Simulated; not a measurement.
All-electron atom: Ra70+ in [Ar].

Method: scalar-relativistic Kohn-Sham, LB94 model potential, spin-polarised, spherical densities, finite nucleus; Fermi nuclear charge, rms radius 5.7211 fm; computed with a radial shooting solver on a logarithmic mesh with Libxc functionals.

Energy parts (hartree):
kinetic: 22965.8441
electron-nucleus: -43775.1825
Hartree: 1842.7562
(The LB94 potential has no energy functional, so no total or exchange-correlation energy is given.)

Orbitals (lengths in bohr, moments of r in powers of bohr; r(90%) holds 90 % of the orbital's charge):
[
 {"orbital": "1s", "occ.": "2", "eigenvalue (hartree)": "-4054.792", "<r^2>": "0.0002954", "<r>": "0.01454", "r(90%)": "0.0268"},
 {"orbital": "2s", "occ.": "2", "eigenvalue (hartree)": "-918.1118", "<r^2>": "0.004365", "<r>": "0.06065", "r(90%)": "0.0944"},
 {"orbital": "2p", "occ.": "6", "eigenvalue (hartree)": "-808.1393", "<r^2>": "0.003796", "<r>": "0.05575", "r(90%)": "0.0909"},
 {"orbital": "3s", "occ.": "2", "eigenvalue (hartree)": "-360.6391", "<r^2>": "0.02535", "<r>": "0.1490", "r(90%)": "0.217"},
 {"orbital": "3p", "occ.": "6", "eigenvalue (hartree)": "-329.0103", "<r^2>": "0.02588", "<r>": "0.1495", "r(90%)": "0.222"}
]

The highest occupied level is 3p at -8952.8 eV. Summed over all electrons, <r^2> = 0.2381 bohr^2, which gives a Langevin (diamagnetic) susceptibility term of -0.189 x 10^-6 cm^3/mol. The electron density at the nucleus is 4.835e+06 e/bohr^3 (large components only).

Time and hardware: the run behind this took 0.19 s of wall time on one thread (processor not recorded).
